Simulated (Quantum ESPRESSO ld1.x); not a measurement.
The neptunium ion Np17+, configuration [Xe] 4f14 5d8. Calculated with ld1.x of Quantum ESPRESSO 7.5: Dirac Kohn-Sham, LDA (Slater exchange, Perdew-Zunger correlation), spin-unpolarised, spherical densities, point nucleus; open shells are shared between the two j in proportion to 2j + 1.

Spin-orbit splittings of the eigenvalues, e(l+1/2) - e(l-1/2), with zeta = 2 splitting/(2l+1) and mean radii in bohr:

shell  occ.  splitting (eV)  zeta (eV)  <r> j=l-1/2  <r> j=l+1/2
2p        6            4038       2692      0.04495      0.05532
3p        6           933.5      622.3       0.1359       0.1546
3d       10           188.3      75.33       0.1332       0.1386
4p        6           246.0      164.0       0.3121       0.3488
4d       10           45.19      18.08       0.3447       0.3555
4f       14           11.97      3.420       0.3424       0.3477
5p        6           63.48      42.32       0.6620       0.7307
5d        8           10.44      4.176       0.7883       0.8084

Cost: the run behind this took 1.4 s of wall time on one thread (processor not recorded).
